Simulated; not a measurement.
The first iterations of a band of FGe2H5 + H2 (10 atoms, charge 0, multiplicity 1).

The calculation used RKS PBE-D4/def2-SVP.

```yaml
movable_images: 7
climbing_image: yes
spring: 5.0 eV/Å²
optimiser: quadratic models (default)
start_path: through a guess of the saddle point
force_threshold: 0.05 eV/Å
iteration_limit: 60
end_points: relaxed
```

Initial state:

```xyz
10
Properties=species:S:1:pos:R:3
Ge 0.224 0.018 0.244
Ge 0.350 0.002 2.679
H -1.063 -0.180 3.294
H 1.253 -1.169 3.141
H 0.950 1.339 3.183
F 1.900 0.115 -0.319
H -0.493 1.266 -0.343
H -0.356 -1.289 -0.364
H -3.005 0.142 0.458
H -2.942 -0.245 1.119
```

Final state:

```xyz
10
Properties=species:S:1:pos:R:3
Ge -0.534 0.223 -0.784
Ge -0.159 -0.237 3.334
H -0.630 -0.630 4.761
H 1.080 -1.079 2.960
H 0.175 1.271 3.309
F 0.711 0.547 0.433
H 0.036 0.761 -2.120
H -0.741 -1.310 -0.809
H -1.802 0.990 -0.338
H -1.316 -0.536 2.346
```

| iteration | highest image above the first end (eV) | largest band force component (eV/Å) |
| --- | --- | --- |
| 1 | 6.110 | 19.987 |
| 2 | 3.269 | 7.648 |
| 3 | 2.023 | 2.998 |
| 4 | 2.357 | 1.230 |
| 5 | 2.808 | 1.683 |

**Question.** Does the band converge within its limit, and where does its top end?

**Answer.** The run converged. It ended after 17 iterations with the highest image 2.345 eV above the first end. Neighbouring images differ by up to 1.8 eV, so the band resolves the path poorly. A vibrational analysis at the climbing image gives one clearly imaginary mode, 1239i cm⁻¹: a first-order saddle point. The orbitals stay closed-shell, which can raise the energy where a bond breaks towards radicals; this wasn't checked here.

The run took 2.2 min on 4 threads of Arm Neoverse V1, with other jobs on the host, peak memory 0.17 GiB.
